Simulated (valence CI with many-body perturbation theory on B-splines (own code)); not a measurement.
E1 transitions of No LXXXVIII

Method: configuration interaction combined with many-body perturbation theory (CI+MBPT): five valence electrons over a frozen Dirac-Fock core [Ne], radial functions for each j: 11 s, 11 p, 10 d, 8 f, 5 g, 2 h, with the one-electron correlation potential Σ1 (screened to all orders), the two-electron term Σ2, the three-electron term Σ3, Breit, model QED; selected single and double excitations, second order for the rest, scaled by the run's own slope (own B-spline code, finite nucleus).

No measured spectrum was set against this ion. As an estimate, large intervals hold to a few tenths of a per cent, small ones and those within an open d or f shell to about a per cent. Among the levels kept, up to 3500 cm⁻¹ of a level comes from second order outside the variational space, and about a tenth of that is noise between levels of different J, which matters for small intervals.

Lines 1 to 50 of 596 in falling wavelength, among levels below 351.62 Ry, chosen from the strongest by gf and those to the six lowest levels. Wavelengths and rates use the calculated energies. Electric multipoles are in the length gauge, E1 and E2 with the static RPA response of the core. Weak lines are less certain than strong ones. Lines between different terms over intervals too small for the method are left out, as are lines whose strength nearly cancels. The highest levels of a list are the least certain.

Levels are named by their leading jj configuration (3d3/2^4 stands for four electrons in 3d with j = 3/2), which in mixed levels can hold well under half, so a name can repeat and another be missing. Letters in brackets count levels of one name in rising energy.

```tsv
λ vac (nm)	Upper	Lower	A (s⁻¹)	log gf	Branch %
5.574	(3s 3p1/2 3p3/2 3d3/2^2) J=9/2	(3s^2 3p3/2 3d3/2^2) J=7/2	1.39e+10	-1.19	0.1
5.045	(3s 3p1/2^2 3d3/2 3d5/2) J=9/2	(3s^2 3p1/2 3d3/2 3d5/2) J=7/2 [b]	2.51e+10	-1.02	1.4
4.916	(3s 3p1/2^2 3p3/2 3d3/2) J=7/2	(3s^2 3p1/2 3p3/2 3d3/2) J=5/2 [b]	2.11e+10	-1.21	9.5
4.733	(3s 3p1/2 3p3/2^2 3d3/2) J=9/2	(3s^2 3p3/2^2 3d3/2) J=7/2	3.14e+10	-0.98	0.2
4.595	(3s 3p1/2 3p3/2 3d3/2^2) J=7/2 [b]	(3s^2 3p3/2 3d3/2^2) J=7/2	3.16e+10	-1.10	0.0
4.393	(3s 3p1/2^2 3p3/2 3d5/2) J=9/2	(3s^2 3p1/2 3p3/2 3d5/2) J=9/2	2.91e+10	-1.08	29.5
4.350	(3s 3p1/2^2 3p3/2^2) J=5/2	(3s^2 3p1/2 3p3/2^2) J=5/2	2.43e+10	-1.38	0.4
4.334	(3s 3p1/2 3p3/2^2 3d5/2) J=11/2	(3s^2 3p3/2^2 3d5/2) J=9/2	5.12e+10	-0.76	0.6
4.297	(3s 3p1/2^2 3p3/2 3d5/2) J=7/2 [a]	(3s^2 3p1/2 3p3/2 3d5/2) J=5/2 [b]	2.91e+10	-1.19	1.1
4.271	(3s 3p1/2 3p3/2^2 3d5/2) J=9/2 [b]	(3s^2 3p3/2^2 3d5/2) J=7/2	5.12e+10	-0.85	0.5
4.261	(3s^2 3p1/2 3p3/2 3d3/2) J=3/2 [a]	(3s^2 3p1/2 3p3/2^2) J=1/2	4.24e+08	-3.34	0.0
4.236	(3s 3p1/2 3p3/2^2 3d5/2) J=7/2 [e]	(3s^2 3p3/2^2 3d5/2) J=5/2 [b]	5.05e+10	-0.96	0.2
4.216	(3s 3p1/2^2 3d5/2^2) J=9/2	(3s^2 3p1/2 3d5/2^2) J=9/2	4.37e+10	-0.93	1.4
4.198	(3s 3p1/2 3p3/2^3) J=5/2	(3s^2 3p3/2^3) J=3/2	4.90e+10	-1.11	0.2
4.158	(3p1/2^2 3p3/2^2 3d3/2) J=7/2	(3s 3p1/2 3p3/2^2 3d3/2) J=7/2 [c]	3.95e+10	-1.09	0.1
4.136	(3s 3p1/2^2 3p3/2 3d5/2) J=9/2	(3s^2 3p1/2 3p3/2 3d5/2) J=7/2 [a]	6.33e+10	-0.79	64.3
4.133	(3s 3p1/2^2 3d5/2^2) J=9/2	(3s^2 3p1/2 3d5/2^2) J=7/2	8.20e+10	-0.68	2.6
4.125	(3s 3p1/2^2 3p3/2^2) J=5/2	(3s^2 3p1/2 3p3/2^2) J=3/2	4.44e+10	-1.17	0.7
4.118	(3s 3p1/2^2 3p3/2 3d5/2) J=5/2	(3s^2 3p1/2 3p3/2 3d5/2) J=5/2 [a]	4.17e+10	-1.20	0.8
4.099	(3s 3p1/2^2 3d5/2^2) J=5/2	(3s^2 3p1/2 3d5/2^2) J=5/2	5.88e+10	-1.05	1.6
4.097	(3s 3p1/2^2 3p3/2 3d3/2) J=5/2 [a]	(3s^2 3p1/2 3p3/2 3d3/2) J=5/2 [a]	4.08e+10	-1.21	15.2
4.091	(3s 3p1/2^2 3p3/2^2) J=1/2	(3s^2 3p1/2 3p3/2^2) J=1/2	4.26e+10	-1.67	0.6
4.088	(3s 3p1/2^2 3p3/2 3d3/2) J=7/2	(3s^2 3p1/2 3p3/2 3d3/2) J=7/2	4.24e+10	-1.07	19.0
4.057	(3s 3p1/2^2 3d3/2 3d5/2) J=7/2 [a]	(3s^2 3p1/2 3d3/2 3d5/2) J=7/2 [a]	5.49e+10	-0.97	3.3
4.054	(3s 3p1/2^2 3d5/2^2) J=5/2	(3s^2 3p1/2 3d5/2^2) J=3/2	7.07e+10	-0.98	2.0
4.048	(3s 3p1/2^2 3p3/2 3d5/2) J=5/2	(3s^2 3p1/2 3p3/2 3d5/2) J=3/2 [a]	5.94e+10	-1.06	1.1
4.034	(3p1/2^2 3p3/2^2 3d3/2) J=5/2	(3s 3p1/2 3p3/2^2 3d3/2) J=5/2 [c]	4.01e+10	-1.23	0.1
4.026	(3s 3p1/2^2 3d3/2 3d5/2) J=7/2 [a]	(3s^2 3p1/2 3d3/2 3d5/2) J=5/2 [a]	5.37e+10	-0.98	3.2
3.985	(3s 3p1/2^2 3d5/2^2) J=1/2	(3s^2 3p1/2 3d5/2^2) J=1/2	1.34e+11	-1.19	3.3
3.984	(3s^2 3p1/2 3p3/2 3d3/2) J=1/2 [a]	(3s^2 3p1/2 3p3/2^2) J=1/2	5.55e+10	-1.58	3.8
3.984	(3s 3p1/2 3p3/2^2 3d5/2) J=7/2 [d]	(3s^2 3p3/2^2 3d5/2) J=5/2 [a]	3.42e+10	-1.19	0.1
3.979	(3s 3p1/2 3p3/2^2 3d3/2) J=7/2 [c]	(3s^2 3p3/2^2 3d3/2) J=7/2	6.00e+10	-0.94	0.1
3.975	(3s 3p1/2^2 3p3/2 3d5/2) J=3/2 [b]	(3s^2 3p1/2 3p3/2 3d5/2) J=3/2 [b]	6.55e+10	-1.21	0.6
3.966	(3s 3p1/2^2 3d3/2 3d5/2) J=9/2	(3s^2 3p1/2 3d3/2 3d5/2) J=9/2	5.53e+10	-0.88	3.0
3.952	(3s^2 3p1/2 3p3/2 3d3/2) J=3/2 [b]	(3s^2 3p1/2 3p3/2^2) J=1/2	7.24e+09	-2.17	0.1
3.934	(3s^2 3p1/2 3p3/2 3d3/2) J=3/2 [a]	(3s^2 3p1/2 3p3/2^2) J=5/2	3.65e+10	-1.47	0.7
3.898	(3s 3p1/2^2 3p3/2 3d5/2) J=3/2 [a]	(3s^2 3p1/2 3p3/2 3d5/2) J=5/2 [a]	7.58e+10	-1.16	1.7
3.894	(3s 3p1/2 3p3/2^2 3d5/2) J=5/2 [e]	(3s^2 3p3/2^2 3d5/2) J=5/2 [a]	4.42e+10	-1.22	0.2
3.892	(3s 3p1/2^2 3d3/2^2) J=3/2	(3s^2 3p1/2 3d3/2^2) J=5/2	1.09e+11	-1.01	59.2
3.867	(3s 3p1/2 3p3/2^2 3d5/2) J=5/2 [f]	(3s^2 3p3/2^2 3d5/2) J=5/2 [b]	4.99e+10	-1.17	0.1
3.856	(3s 3p1/2^2 3d5/2^2) J=3/2	(3s^2 3p1/2 3d5/2^2) J=5/2	1.09e+11	-1.01	2.9
3.852	(3s 3p1/2 3p3/2^2 3d5/2) J=7/2 [b]	(3s^2 3p3/2^2 3d5/2) J=7/2	4.74e+10	-1.07	0.3
3.840	(3s 3p1/2 3p3/2 3d3/2^2) J=9/2	(3s 3p1/2 3p3/2^2 3d3/2) J=7/2 [b]	2.80e+10	-1.21	0.2
3.802	(3s 3p1/2^2 3d3/2 3d5/2) J=7/2 [b]	(3s^2 3p1/2 3d3/2 3d5/2) J=9/2	9.84e+10	-0.77	5.3
3.793	(3s 3p1/2^2 3d5/2^2) J=7/2	(3s^2 3p1/2 3d5/2^2) J=9/2	1.06e+11	-0.74	3.2
3.793	(3s^2 3p1/2 3p3/2 3d3/2) J=5/2 [a]	(3s^2 3p1/2 3p3/2^2) J=5/2	2.19e+10	-1.55	47.4
3.778	(3s^2 3p1/2 3d3/2^2) J=5/2	(3s^2 3p1/2 3p3/2 3d3/2) J=7/2	8.32e+10	-0.97	1.9
3.773	(3s^2 3p1/2 3d3/2 3d5/2) J=5/2 [b]	(3s^2 3p1/2 3p3/2 3d5/2) J=7/2 [b]	7.97e+10	-0.99	1.2
3.752	(3s 3p1/2 3p3/2^2 3d5/2) J=9/2 [c]	(3s^2 3p3/2^2 3d5/2) J=9/2	6.35e+10	-0.87	0.3
3.749	(3s^2 3p1/2 3p3/2 3d3/2) J=3/2 [a]	(3s^2 3p1/2 3p3/2^2) J=3/2	3.93e+10	-1.48	0.7
```

Timing: a run of the calculation behind this took 2.4 min of wall time on one thread of Arm Neoverse V1. The host was shared with other jobs, which can slow a run.
